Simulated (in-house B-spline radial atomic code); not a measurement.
Ionisation energies along the 36-electron series, configuration [Ar] 3d10 4s2 4p6, as differences of self-consistent energies. NIST's values go from ground level to ground level; the uncertainty of those that are theory runs from under 0.1 % in few-electron ions to several per cent in heavy many-electron ones. Computed with a B-spline radial code for spherical atoms: non-relativistic Hartree-Fock, average of the configuration, point nuclei.

This level leaves out relativity, spin-orbit splitting included, which matters for heavy ions.

```
  ion  configuration after  ionisation energy (eV)  IE/(q+1)² (eV)  -ε less Coulomb ΔSCF (eV)  tabulated value (eV)    tabulated kind  computed minus tabulated (eV)
At49+    [Ar] 3d10 4s2 4p5                  2796.8          1.1187                     0.6377                  2841  tabulated theory                            -44
Rn50+    [Ar] 3d10 4s2 4p5                  2896.7          1.1137                    0.63813                  2944  tabulated theory                            -47
Fr51+    [Ar] 3d10 4s2 4p5                  2998.3          1.1088                    0.63855                  3049  tabulated theory                            -51
Ra52+    [Ar] 3d10 4s2 4p5                  3101.6          1.1041                    0.63897                  3155  tabulated theory                            -53
Ac53+    [Ar] 3d10 4s2 4p5                       ?               ?                          ?                     ?  tabulated theory                              ?
Th54+    [Ar] 3d10 4s2 4p5                       ?               ?                          ?                     ?  tabulated theory                              ?
Pa55+    [Ar] 3d10 4s2 4p5                  3421.7          1.0911                    0.64023                  3488  tabulated theory                            -66
 U56+    [Ar] 3d10 4s2 4p5                       ?               ?                          ?                     ?  tabulated theory                              ?
Np57+    [Ar] 3d10 4s2 4p5                  3643.6          1.0831                    0.64105                  3718  tabulated theory                            -74
Pu58+    [Ar] 3d10 4s2 4p5                  3757.1          1.0793                    0.64146                  3836  tabulated theory                            -79
Am59+    [Ar] 3d10 4s2 4p5                  3872.3          1.0756                    0.64186                  3956  tabulated theory                            -84
Cm60+    [Ar] 3d10 4s2 4p5                  3989.3          1.0721                    0.64225                  4078  tabulated theory                            -89
Bk61+    [Ar] 3d10 4s2 4p5                  4107.9          1.0687                    0.64265                  4202  tabulated theory                            -94
Cf62+    [Ar] 3d10 4s2 4p5                  4228.2          1.0653                    0.64304                  4329  tabulated theory                           -101
```

Q: Fill in the row of Ac53+.

A: ionisation energy (eV): 3206.5; IE/(q+1)² (eV): 1.0996; -ε less Coulomb ΔSCF (eV): 0.63939; tabulated value (eV): 3264; computed minus tabulated (eV): -57.

Q: Fill in the row of Th54+.

A: ionisation energy (eV): 3313.3; IE/(q+1)² (eV): 1.0953; -ε less Coulomb ΔSCF (eV): 0.63981; tabulated value (eV): 3375; computed minus tabulated (eV): -62.

Q: Fill in the row of U56+.

A: ionisation energy (eV): 3531.8; IE/(q+1)² (eV): 1.087; -ε less Coulomb ΔSCF (eV): 0.64064; tabulated value (eV): 3602; computed minus tabulated (eV): -70.

Run times: 28 timed runs behind this took 0.04 to 0.13 s of wall time each (median 0.06 s), on one thread (processor not recorded).
